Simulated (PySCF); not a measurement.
# Electric field gradients and quadrupole coupling constants

Mo(C5H4Me)2(SH)2, C₁₂H₁₆MoS₂ (singlet state).
Geometry (PBE0-D3(BJ)/def2-SVP, Å), atoms numbered from 1 in this order:
```xyz
31
C12H16MoS2 angstrom
Mo     0.1080   -0.2830   -0.1399
C      0.4567   -0.2275    2.1606
C      1.7805   -0.2544    2.8380
C     -0.2930    0.9393    1.7885
C     -1.5439    0.5131    1.3023
C     -1.5904   -0.9140    1.3621
C     -0.3706   -1.3634    1.8940
H      2.3121   -1.1844    2.5925
H      1.6456   -0.1926    3.9303
H      2.3950    0.5913    2.5000
H      0.0478    1.9682    1.8802
H     -2.3363    1.1666    0.9441
H     -2.4155   -1.5434    1.0324
H     -0.0799   -2.3994    2.0507
C     -0.6910    0.9917   -1.8468
C     -0.8342    2.4747   -1.8132
C      0.4090    0.2652   -2.4086
C      0.1278   -1.1139   -2.3800
C     -1.1406   -1.3036   -1.7802
C     -1.6603   -0.0023   -1.4901
H     -1.5532    2.7921   -1.0443
H     -1.1859    2.8631   -2.7833
H      0.1378    2.9385   -1.5888
H      1.3375    0.7088   -2.7555
H      0.8102   -1.8987   -2.6927
H     -1.6439   -2.2571   -1.6327
H     -2.6559    0.2011   -1.1028
S      2.0558    1.2100   -0.1358
H      3.0799    0.3427   -0.3382
S      1.9141   -1.9410   -0.1232
H      1.2154   -3.0984   -0.2260
```

Field gradients from the PBE0/pcSseg-1 (def2-TZVP on Mo) density (PySCF, non-relativistic but for the core potentials past Kr), principal values in atomic units, ordered |Vxx| ≤ |Vyy| ≤ |Vzz|:

```csv
atom,Vxx,Vyy,Vzz
S28,0.3119,1.8704,-2.1822
S30,0.2482,1.9830,-2.2313
```

Find the asymmetry η = (Vxx − Vyy)/Vzz and the couplings χ = eQV/h (234.96 MHz × Q in barn × V in au), with Q(33S) = −0.0678 b.

| atom | environment | nucleus | η | χzz (MHz) | χxx (MHz) | χyy (MHz) |
| --- | --- | --- | --- | --- | --- | --- |
| S28 | sulfur bonded to Mo and H | 33S | 0.71 | 34.76 | -4.97 | -29.80 |
| S30 | sulfur bonded to Mo and H | 33S | 0.78 | 35.55 | -3.95 | -31.59 |

The tensor is traceless: Vxx + Vyy + Vzz = 0.

What is Vzz at S30 in SI units (1 au = 9.71736 × 10²¹ V/m²)?

-2.2313 au = -21.682 × 10²¹ V/m².

And the gradient at the other heavy atoms, for which no coupling is worked out here?

| atom | environment | Vzz (au) | η |
| --- | --- | --- | --- |
| C2 | carbon bonded to 3 C and Mo | 0.269 | 0.37 |
| C3 | carbon bonded to C and 3 H | 0.128 | 0.62 |
| C4 | carbon bonded to 2 C, Mo and H | 0.282 | 0.19 |
| C5 | carbon bonded to 2 C, Mo and H | 0.301 | 0.17 |
| C6 | carbon bonded to 2 C, Mo and H | 0.293 | 0.15 |
| C7 | carbon bonded to 2 C, Mo and H | 0.318 | 0.12 |
| C15 | carbon bonded to 3 C and Mo | 0.206 | 0.25 |
| C16 | carbon bonded to C and 3 H | 0.096 | 0.55 |
| C17 | carbon bonded to 2 C, Mo and H | 0.335 | 0.27 |
| C18 | carbon bonded to 2 C, Mo and H | 0.386 | 0.19 |
| C19 | carbon bonded to 2 C, Mo and H | 0.219 | 0.20 |
| C20 | carbon bonded to 2 C, Mo and H | 0.254 | 0.18 |

Were the hydrogens deuterons (Q(2H) = 0.00286 b), χzz would run from 147 kHz (H29) to 212 kHz (H26 and H27).

Geometry: PBE0-D3(BJ)/def2-SVP; no solvent, vibrations or thermal averaging. Atoms past krypton carry effective core potentials; spin–orbit coupling is left out. The basis is small and wasn't made for field gradients, so the couplings can be 20 % off.

The run behind these numbers computed NMR shieldings as well. On an Intel Xeon 6975P-C with 2 threads, no GPU, shared host, this took 2.0 min wall, 4.3 min CPU (grids of density and orbitals included) and 3.3 GiB of memory at its peak.
